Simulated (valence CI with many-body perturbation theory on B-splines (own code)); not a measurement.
# Ladder of approximations for Cm15+

Calculated by valence CI with perturbative core correlation (CI+MBPT): three valence electrons over a frozen Dirac-Fock core [Xe] 4f14 5d10, a basis of 8 s, 8 p, 9 d, 9 f, 6 g, 3 h, 2 i functions for each j, with the one-electron correlation potential Σ1, the two-electron term Σ2, the three-electron term Σ3, Breit, model QED; selected CI, second order for the rest (own B-spline code, finite nucleus).

No measured levels were compared; by estimate terms of the open shell hold to a few per cent of their energy, and close levels can change places; configurations with another count of f electrons can be misplaced by thousands of cm⁻¹. Core correlation moves these levels by up to 15000 cm⁻¹, and in measured spectra 5 to 20 % of such shifts remained as error; rates that hang on mixing are uncertain with them. The lowest computed level is not the ground level that NIST lists (2F°5/2, for many ions itself from theory).

Each rung adds one term. CI alone is the Dirac-Coulomb CI over the frozen core; QED comes last and gives the full result, which names the levels. Energies are above (6s^2 6p1/2) J=1/2 on the same rung, in eV.

Levels are named by their leading jj configuration (3d3/2^4 stands for four electrons in 3d with j = 3/2), which in mixed levels can hold well under half, so a name can repeat and another be missing. Letters in brackets count levels of one name in rising energy.

```
                      Level  CI alone    + Σ1    + Σ2    + Σ3  + Breit    Full
         (5f5/2 6s^2) J=5/2     6.586   6.798   5.331   5.319    4.865   4.788
         (5f7/2 6s^2) J=7/2     8.522   8.852   7.420   7.406    6.889   6.821
         (6s^2 6p3/2) J=3/2    22.215  22.589  22.719  22.723   22.488  22.497
         (6s 6p1/2^2) J=1/2    26.766  26.880  27.212  27.209   27.338  27.105
 (5f5/2 6s 6p1/2) J=5/2 [a]    29.589  29.893  29.364  29.303   28.992  28.692
     (5f5/2 6s 6p1/2) J=7/2    31.376  31.731  30.997  30.978   30.647  30.348
     (5f5/2 6s 6p1/2) J=3/2    31.966  32.295  31.406  31.439   31.110  30.808
 (5f5/2 6s 6p1/2) J=5/2 [b]    32.413  32.750  31.781  31.721   31.393  31.091
 (5f7/2 6s 6p1/2) J=7/2 [a]    32.301  32.691  32.047  31.990   31.624  31.329
     (5f7/2 6s 6p1/2) J=9/2    33.753  34.198  33.394  33.384   32.977  32.681
 (5f7/2 6s 6p1/2) J=7/2 [b]    34.951  35.391  34.458  34.345   33.925  33.619
     (5f7/2 6s 6p1/2) J=5/2    34.686  35.114  34.294  34.303   33.926  33.630
         (5f5/2^2 6s) J=7/2    37.199  37.704  35.501  35.492   34.765  34.407
         (5f5/2^2 6s) J=9/2    37.766  38.292  36.117  36.121   35.359  34.995
         (5f5/2^2 6s) J=3/2    38.396  38.915  36.652  36.655   35.914  35.550
         (5f5/2^2 6s) J=5/2    38.799  39.339  37.114  37.115   36.359  35.996
(5f5/2 5f7/2 6s) J=11/2 [a]    39.012  39.636  37.467  37.473   36.653  36.295
 (5f5/2 5f7/2 6s) J=7/2 [a]    39.609  40.227  38.039  38.043   37.240  36.882
 (5f5/2 5f7/2 6s) J=9/2 [a]    39.710  40.310  38.207  38.208   37.418  37.060
```

How does the ionisation energy move along the ladder, and which term matters most?

CI alone 267.53, + Σ1 270.18, + Σ2 269.63, + Σ3 269.61, + Breit 269.22, + QED 269.21 eV. The largest step is Σ1, 2.65 eV. NIST lists 272 ± 14 eV (theoretical).

Cost: the run behind this needed 4.9 min on one thread of AMD EPYC 7R43 (Zen 3). The host was shared with other jobs.
